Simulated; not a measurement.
Computed with an electronic-structure code on PBE0-D4/def2-TZVP structures; ΔE is electronic, products minus reactants. CCSD(T)/CBS is the MP2 limit (def2-TZVPP, def2-QZVPP) plus CCSD(T) − MP2 in def2-TZVPP, frozen cores. This one scheme is used for every species. DFT in def2-TZVPP. B3LYP here is the variant with VWN-RPA as its local correlation; programs differ in this. Each species was taken in one conformer, which may not be the lowest.

Reaction (substitution at a C–C bond): `O=CC(F)(F)[SiH3]` + HCl → `FC(F)([SiH3])Cl` + `C=O`

```
             level  ΔE (kJ/mol)  difference from CCSD(T)/CBS
         r2SCAN-D4         28.3                         -2.1
          B3LYP-D4         28.5                         -1.9
           ωB97X-V         30.1                         -0.3
           ωB97M-V         29.2                         -1.2
              PBE0         29.1                         -1.3
SCS-MP2/def2-TZVPP         29.6                         -0.8
CCSD(T)/def2-TZVPP         32.8                          2.4
SCS-MP2/def2-QZVPP         28.4                         -2.0
      HF/CBS(def2)         33.3                          2.9
     MP2/CBS(def2)         27.8                         -2.6
       CCSD(T)/CBS         30.4                            0
```

Largest T1 diagnostic among the species: 0.015.

From PBE to PBE0 (25 % exact exchange), in def2-TZVPP and without D4, ΔE moves by +4.4 kJ/mol.

CCSD(T)/CBS has its own doubt, a few kJ/mol and more with outer-core shells, so smaller differences from it don't rank the levels.

Wall-clock times of runs on species here (2 to 10 atoms): B97M-V/def2-TZVPP single point (2 runs), 0.7 to 1.1 s each on 2 threads; r2SCAN-D4/def2-TZVPP single point (4 runs), 0.6 to 5.5 s each on 2 to 4 threads; wB97M-V/def2-TZVPP single point (4 runs), 0.8 to 12 s each on 2 to 4 threads; CCSD(T)/def2-TZVPP single point (4 runs), 0.25 s to 4.2 min each on 2 to 4 threads. The processor was Arm Neoverse V1 (where recorded). Some hosts were shared with other jobs. The program was a development build.
